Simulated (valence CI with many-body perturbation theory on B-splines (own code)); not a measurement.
Values are calculated unless marked as measured or tabulated.
## Sensitivity of CI+MBPT for Ts CXIII

Level of theory: relativistic CI+MBPT: three valence electrons over a frozen Dirac-Fock core [He], radial functions for each j: 6 s, 6 p, 5 d, 3 f, 1 g, with the one-electron correlation potential Σ1 (screened to all orders), the two-electron term Σ2, the three-electron term Σ3, Breit, model QED; selected single and double excitations, second order for the rest, scaled by the run's own slope (own B-spline code, finite nucleus).

No measured spectrum was set against this ion. As an estimate, large intervals hold to a few tenths of a per cent, small ones and those within an open d or f shell to about a per cent. The start configuration was taken from a lighter ion of the sequence.

The reference run has the lowest level (2s^2 2p1/2) J=1/2 and an ionisation energy of 60758.3 eV. Its largest variational space holds 3094 state functions.

Levels are named by their leading jj configuration (3d3/2^4 stands for four electrons in 3d with j = 3/2), which in mixed levels can hold well under half, so a name can repeat and another be missing. Letters in brackets count levels of one name in rising energy.

Changed runs:
A. correlating orbitals by l 3 3 3 2 1 → 4 4 0 0 0; screening of Σ1 on → off
B. scale of Σ2 1 → 1.2
C. core polarisation of operators on → off; Breit term on → off
D. scale of Σ2 1 → 3 (bad on purpose)

Excitation energies of the reference run in × 10³ cm⁻¹, and shifts in cm⁻¹:

```
                     Level  Reference      A       B         C       D
        (2s 2p1/2^2) J=1/2     3439.8  +2922   -1554  -1104910  -15547
        (2s^2 2p3/2) J=3/2     119115  -1279    -222  +1307328   -2220
(2s 2p1/2 2p3/2) J=3/2 [a]     120788  -3916    -641   +440816   -6412
    (2s 2p1/2 2p3/2) J=5/2     121015   -916    -836   +904963   -8355
(2s 2p1/2 2p3/2) J=3/2 [b]     122382  +4231   -1100   +605401  -10994
    (2s 2p1/2 2p3/2) J=1/2     122448  +2940   -1269   +450371  -12687
     (2p1/2^2 2p3/2) J=3/2     125826  +7468   -2599   -542709  -25991
        (2s 2p3/2^2) J=5/2     240335  -2888    -678  +2022906   -6776
        (2s 2p3/2^2) J=1/2     242137  +2027    -788  +1612338   -7885
        (2s 2p3/2^2) J=3/2     242172  +3608   -1148  +1796552  -11478
     (2p1/2 2p3/2^2) J=3/2     243984  +1315   -1531   +958658  -15310
     (2p1/2 2p3/2^2) J=5/2     244034  +4727   -1457  +1299404  -14572
    Ionisation energy (eV)    60758.3   -1.0  -0.032    +199.4   -0.32
```

Cost: 5 timed runs behind this needed 3 to 4.8 s of wall time each (median 3.1 s), on one thread of Arm Neoverse V2. The hosts were shared with other jobs.
